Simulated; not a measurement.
Bi V, 79 electrons, occupied as [Xe] 4f14 5d10 6s1.

Method: scalar-relativistic Kohn-Sham, SCAN, spin-polarised, spherical densities, finite nucleus; open shells are filled with parallel spins first (spin-orbit coupling, left out, can overturn this in heavy ions); meta-GGA in the generalised Kohn-Sham scheme; Fermi nuclear charge, rms radius 5.5211 fm; computed with a radial shooting solver on a logarithmic mesh with Libxc functionals.

Energy parts (hartree):
| part | energy |
|---|---|
| total | -21524.1944 |
| kinetic | 24397.4431 |
| electron-nucleus | -53668.4326 |
| Hartree | 8141.7058 |
| exchange-correlation | -394.9106 |

Orbitals (lengths in bohr, moments of r in powers of bohr; <r^-3> diverges for s and p1/2; r(max) is where P^2 peaks):
[
 {"orbital": "1s up", "occ.": "1", "eigenvalue (hartree)": "-3335.573", "<r^-3>": "-", "r(max)": "0.009660", "<1/r>": "103.2"},
 {"orbital": "1s down", "occ.": "1", "eigenvalue (hartree)": "-3335.571", "<r^-3>": "-", "r(max)": "0.009660", "<1/r>": "103.2"},
 {"orbital": "2s up", "occ.": "1", "eigenvalue (hartree)": "-601.7041", "<r^-3>": "-", "r(max)": "0.05615", "<1/r>": "24.28"},
 {"orbital": "2s down", "occ.": "1", "eigenvalue (hartree)": "-601.7029", "<r^-3>": "-", "r(max)": "0.05615", "<1/r>": "24.28"},
 {"orbital": "2p up", "occ.": "3", "eigenvalue (hartree)": "-514.9319", "<r^-3>": "31050", "r(max)": "0.04691", "<1/r>": "21.23"},
 {"orbital": "2p down", "occ.": "3", "eigenvalue (hartree)": "-514.9306", "<r^-3>": "31050", "r(max)": "0.04691", "<1/r>": "21.23"},
 {"orbital": "3s up", "occ.": "1", "eigenvalue (hartree)": "-146.9006", "<r^-3>": "-", "r(max)": "0.1583", "<1/r>": "9.001"},
 {"orbital": "3s down", "occ.": "1", "eigenvalue (hartree)": "-146.8999", "<r^-3>": "-", "r(max)": "0.1583", "<1/r>": "9.001"},
 {"orbital": "3p up", "occ.": "3", "eigenvalue (hartree)": "-121.9772", "<r^-3>": "7243", "r(max)": "0.1587", "<1/r>": "8.115"},
 {"orbital": "3p down", "occ.": "3", "eigenvalue (hartree)": "-121.9763", "<r^-3>": "7243", "r(max)": "0.1587", "<1/r>": "8.115"},
 {"orbital": "3d up", "occ.": "5", "eigenvalue (hartree)": "-96.85078", "<r^-3>": "870.1", "r(max)": "0.1296", "<1/r>": "7.599"},
 {"orbital": "3d down", "occ.": "5", "eigenvalue (hartree)": "-96.84965", "<r^-3>": "870.1", "r(max)": "0.1296", "<1/r>": "7.599"},
 {"orbital": "4s up", "occ.": "1", "eigenvalue (hartree)": "-35.14039", "<r^-3>": "-", "r(max)": "0.3559", "<1/r>": "3.876"},
 {"orbital": "4s down", "occ.": "1", "eigenvalue (hartree)": "-35.13976", "<r^-3>": "-", "r(max)": "0.3559", "<1/r>": "3.875"},
 {"orbital": "4p up", "occ.": "3", "eigenvalue (hartree)": "-26.93768", "<r^-3>": "1791", "r(max)": "0.3757", "<1/r>": "3.482"},
 {"orbital": "4p down", "occ.": "3", "eigenvalue (hartree)": "-26.93706", "<r^-3>": "1791", "r(max)": "0.3757", "<1/r>": "3.482"},
 {"orbital": "4d up", "occ.": "5", "eigenvalue (hartree)": "-17.51425", "<r^-3>": "191.6", "r(max)": "0.3814", "<1/r>": "3.132"},
 {"orbital": "4d down", "occ.": "5", "eigenvalue (hartree)": "-17.51284", "<r^-3>": "191.6", "r(max)": "0.3814", "<1/r>": "3.132"},
 {"orbital": "5s down", "occ.": "1", "eigenvalue (hartree)": "-7.41373", "<r^-3>": "-", "r(max)": "0.7709", "<1/r>": "1.635"},
 {"orbital": "5s up", "occ.": "1", "eigenvalue (hartree)": "-7.40881", "<r^-3>": "-", "r(max)": "0.7706", "<1/r>": "1.637"},
 {"orbital": "4f up", "occ.": "7", "eigenvalue (hartree)": "-7.17991", "<r^-3>": "39.34", "r(max)": "0.3425", "<1/r>": "2.745"},
 {"orbital": "4f down", "occ.": "7", "eigenvalue (hartree)": "-7.17727", "<r^-3>": "39.35", "r(max)": "0.3425", "<1/r>": "2.745"},
 {"orbital": "5p down", "occ.": "3", "eigenvalue (hartree)": "-5.11486", "<r^-3>": "339.8", "r(max)": "0.8615", "<1/r>": "1.408"},
 {"orbital": "5p up", "occ.": "3", "eigenvalue (hartree)": "-5.10952", "<r^-3>": "340.2", "r(max)": "0.8613", "<1/r>": "1.409"},
 {"orbital": "5d up", "occ.": "5", "eigenvalue (hartree)": "-2.50499", "<r^-3>": "25.12", "r(max)": "1.025", "<1/r>": "1.083"},
 {"orbital": "5d down", "occ.": "5", "eigenvalue (hartree)": "-2.49505", "<r^-3>": "25.56", "r(max)": "1.024", "<1/r>": "1.092"},
 {"orbital": "6s up", "occ.": "1", "eigenvalue (hartree)": "-1.89978", "<r^-3>": "-", "r(max)": "1.793", "<1/r>": "0.6545"}
]

The highest occupied level is 6s up at -51.696 eV. Spin moment in Bohr magnetons: 1. The spin density at the nucleus is 418.0 e/bohr^3 (1s 1.2, 2s 0.4, 3s 1.0, 4s 1.4, 5s 5.9, 6s 408.2).

Empty levels of this run are not shown, since the potential may be unsettled where no density lies.

Timing: the calculation behind this took 0.25 s of wall time on one thread of Arm Neoverse V2. The host was shared with other jobs.
